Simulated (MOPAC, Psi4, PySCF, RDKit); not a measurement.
Relaxed torsion scan: SMILES s1c(ccc1C=O)[Si](C)(C)C (C8H12OSSi). Scanned: dihedral S11–C8–C9–O10; all other coordinates were relaxed at GFN2-xTB. Points at φ and −φ are mirror images. Heavy atoms are numbered in the order of the SMILES C[Si](C)(C)c1ccc(C=O)s1, hydrogens after them in the order of the atoms that carry them; the mirror image has the same energies with the sign of each dihedral reversed.

Levels: RKS-B3LYP/6-31G* = restricted B3LYP/6-31G*, spherical d, density fitting // GFN2-xTB (PySCF); UFF // GFN2-xTB (RDKit); AM1, restricted, heats of formation // GFN2-xTB (MOPAC); PBE-D3(BJ)/def2-SVP // GFN2-xTB (Psi4).

Energies relative to the lowest point of each profile, in mEh; the last columns give the difference from PBE-D3(BJ):

| φ / ° | RKS-B3LYP/6-31G* | UFF | AM1 | PBE-D3(BJ)/def2-SVP | RKS-B3LYP/6-31G* − PBE-D3(BJ)/def2-SVP | UFF − PBE-D3(BJ)/def2-SVP | AM1 − PBE-D3(BJ)/def2-SVP |
|---|---|---|---|---|---|---|---|
| -160 | 3.7 | 1.5 | 0.7 | 2.9 | 0.8 | -1.4 | -2.2 |
| -140 | 8.0 | 5.5 | 2.5 | 7.4 | 0.6 | -1.9 | -4.9 |
| -120 | 13.8 | 11.4 | 4.6 | 13.6 | 0.1 | -2.2 | -9.0 |
| -100 | 18.4 | 17.1 | 5.3 | 18.9 | -0.6 | -1.9 | -13.6 |
| -80 | 18.2 | 16.8 | 4.9 | 18.9 | -0.7 | -2.1 | -14.0 |
| -60 | 13.3 | 11.6 | 3.9 | 13.8 | -0.4 | -2.2 | -9.9 |
| -40 | 6.9 | 6.1 | 2.4 | 7.2 | -0.2 | -1.1 | -4.8 |
| -20 | 1.9 | 2.3 | 1.1 | 2.0 | -0.1 | 0.3 | -0.9 |
| 0 | 0.0 | 1.0 | 0.6 | 0.0 | 0.0 | 1.0 | 0.6 |
| 20 | 1.9 | 2.3 | 1.1 | 2.0 | -0.1 | 0.3 | -0.9 |
| 40 | 6.9 | 6.1 | 2.4 | 7.2 | -0.2 | -1.1 | -4.8 |
| 60 | 13.3 | 11.6 | 3.9 | 13.8 | -0.4 | -2.2 | -9.9 |
| 80 | 18.2 | 16.8 | 4.9 | 18.9 | -0.7 | -2.1 | -14.0 |
| 100 | 18.4 | 17.1 | 5.3 | 18.9 | -0.6 | -1.9 | -13.6 |
| 120 | 13.8 | 11.4 | 4.6 | 13.6 | 0.1 | -2.2 | -9.0 |
| 140 | 8.0 | 5.5 | 2.5 | 7.4 | 0.6 | -1.9 | -4.9 |
| 160 | 3.7 | 1.5 | 0.7 | 2.9 | 0.8 | -1.4 | -2.2 |
| 180 | 2.2 | 0.0 | 0.0 | 1.2 | 0.9 | -1.2 | -1.2 |

RKS-B3LYP/6-31G* is furthest from PBE-D3(BJ)/def2-SVP at 180 (0.9 mEh, above); its mean absolute difference over the points is 0.5 mEh.

UFF is furthest from PBE-D3(BJ)/def2-SVP at -120 (-2.2 mEh, below); its mean absolute difference over the points is 1.6 mEh.

AM1 is furthest from PBE-D3(BJ)/def2-SVP at -80 (-14.0 mEh, below); its mean absolute difference over the points is 6.7 mEh.
